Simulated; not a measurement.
Results of a calculation; reference values are marked as such.
Species: the actinium ion Ac3+. Configuration: [Xe] 4f14 5d9 6s2 6p6 7p1 (not the ground configuration). Level of theory: scalar-relativistic Kohn-Sham, PBE, spin-polarised, spherical densities, finite nucleus; open shells are filled with parallel spins first (spin-orbit coupling, left out, can overturn this in heavy ions); Fermi nuclear charge, rms radius 5.6697 fm (a radial shooting solver on a logarithmic mesh with Libxc functionals).

X-ray form factor f0, the Fourier transform of the density (f0(0) = 86):

| sin(theta)/lambda (1/angstrom) | f0 (electrons) |
|---|---|
| 0.05 | 84.836 |
| 0.1 | 81.891 |
| 0.15 | 78.116 |
| 0.2 | 74.070 |
| 0.25 | 70.012 |
| 0.3 | 66.134 |
| 0.4 | 59.310 |
| 0.5 | 53.601 |
| 0.6 | 48.605 |
| 0.8 | 40.247 |
| 1 | 33.842 |
| 1.25 | 27.706 |
| 1.5 | 22.929 |
| 2 | 16.789 |

Time and hardware: the run behind this took 0.35 s (wall time) on one thread (processor not recorded).
